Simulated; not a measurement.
Results of a calculation; reference values are marked as such.
Ionisation of U, [Rn] 5f3 6d1 7s2, to U+, [Rn] 5f3 7s2, under several functionals. Scalar-relativistic Kohn-Sham, spin-unpolarised, spherical densities, finite nucleus; a radial shooting solver on a logarithmic mesh with Libxc functionals.

| functional | E(U) (hartree) | Exc (hartree) | IE (eV) | -e(HOMO) (eV) | <r> HOMO (bohr) | IE error (eV) |
|---|---|---|---|---|---|---|
| MS2 meta-GGA | -27960.8744 | -469.8494 | 5.420 | 2.348 | 3.269 | -0.774 |
| r2SCAN | -27964.6778 | -472.0229 | 5.287 | 2.238 | 3.263 | -0.907 |
| TASK exchange with Perdew-Wang LDA correlation | -27962.2973 | -468.3089 | 4.835 | 1.815 | 3.232 | -1.359 |

NIST Atomic Spectra Database: 6.194 eV (measured). Closest: MS2 meta-GGA. The Delta-SCF values span 0.59 eV, the total energies 3.80 hartree. The highest occupied level is 6d. Spin polarisation and multiplet splitting are left out, so open shells lie too high by an amount that depends on their filling. Spin-orbit splitting is averaged out at the scalar-relativistic level.

Beside tabulated values, note that spin-unpolarised runs miss the spin-polarisation part of the exchange energy of open shells, and scalar-relativistic runs lack spin-orbit coupling.

Timing: 6 timed runs behind this took 0.2 to 0.25 s of wall time each (median 0.21 s), on one thread (processor not recorded).
